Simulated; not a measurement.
Strength of the N–Ge bond: C2H9GeN → GeH2(CH3) + CH4N

Species: C2H9GeN `C[NH][GeH2][CH3]`, singlet; GeH2(CH3), doublet; CH4N (methyl amino radical) `C[NH]`, doublet. 

Shapes, held fixed at every level: PBE0-D4/def2-TZVP. Flexible molecules stand in one conformer, not always the lowest. Programs: an electronic-structure code. The zero-point and thermal change to 298 K, harmonic and unscaled (PBE0-D4/def2-TZVP), is -15.6 kJ/mol.

(1) Estimate ΔH(298 K) of this reaction.

Answers

(1) The highest level, CCSD(T)/def2-TZVPP, gives ΔH(298 K) = +334.2 kJ/mol; the levels span +211.2 to +381.9. The column of differences is taken from that level and isn't an error. Hartree–Fock misses the correlation of the pair that is broken and comes out low. No measured value is set beside it here. Open shells run unrestricted unless RO is named. Relativity is left out for Ge unless named. Correlated rows may include outer-core shells of Ge, which these sets cover unevenly.

```csv
level,kind,ΔH(298 K) (kJ/mol),less CCSD(T)/def2-TZVPP
HF/def2-TZVPP,Hartree–Fock,+211.2,-123.0
SPW92/def2-TZVPP,LDA,+381.9,+47.7
r2SCAN-D4/def2-TZVPP,meta-GGA,+305.2,-29.0
B3LYP-D4/def2-TZVPP,global hybrid,+312.8,-21.4
B2PLYP/def2-TZVPP,double hybrid,+320.1,-14.1
MP2/def2-SVP,perturbation theory,+344.0,+9.8
CCSD/def2-TZVPP,coupled cluster or CI,+323.8,-10.4
CCSD(T)/def2-TZVPP,coupled cluster or CI,+334.2,0.0
```

Cost: 21 timed runs behind this (inputs of 6 to 13 atoms) took 0.75 s to 4.8 min of wall time each (median 5.5 s), on 2 to 4 threads of Arm Neoverse V1 (where recorded). Among them: B3LYP-D4/def2-TZVPP single point (3 runs), 1.4 to 5.5 s each; CCSD(T)/def2-TZVPP single point (3 runs), 14 s to 4.8 min each. Each time covers all that its run computed. Some hosts were shared with other jobs. The program was a development build.
